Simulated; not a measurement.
Results of a calculation; reference values are marked as such.
Task: These are the eigenvalues of the occupied orbitals of an atom or ion with whole-number occupations (hartree). Code: a radial shooting solver on a logarithmic mesh with Libxc functionals. Model: Dirac Kohn-Sham, PBE, spin-unpolarised, spherical densities, point nucleus.

orbital  eigenvalue
1s1/2     -4146.483
2s1/2     -772.2652
2p1/2     -744.2511
2p3/2     -610.9413
3s1/2     -195.2213
3p1/2     -182.5382
3p3/2     -151.9110
3d3/2     -131.8311
3d5/2     -125.5855
4s1/2     -50.40291
4p1/2     -44.71666
4p3/2     -36.77693
4d3/2     -27.72152
4d5/2     -26.25784
4f5/2     -14.37092
4f7/2     -13.99357
5s1/2     -12.16955
5p1/2      -9.98602
5p3/2      -8.13486
5d3/2      -4.94359
5d5/2      -4.66901
6s1/2      -2.97597
6p1/2      -2.32708
6p3/2      -1.99126
5f5/2      -1.40218

Which element is it, and in what charge state? The configuration may be excited. Open shells, if any, fill j = l - 1/2 first.

Result: Z = 91, protactinium, charge +4: Pa4+ in [Rn] 5f1. The list shows which subshells hold electrons but not how many an open one holds; the 1s level, -4146.5 hartree, gives Z - s = 91.1 by -(Z - s)^2/2, which with screening and relativity narrows Z to a few neighbours, and the depths of the outer levels then fix element, charge and occupations together.

Run time: the run behind this needed 0.23 s of wall time on one thread (processor not recorded).
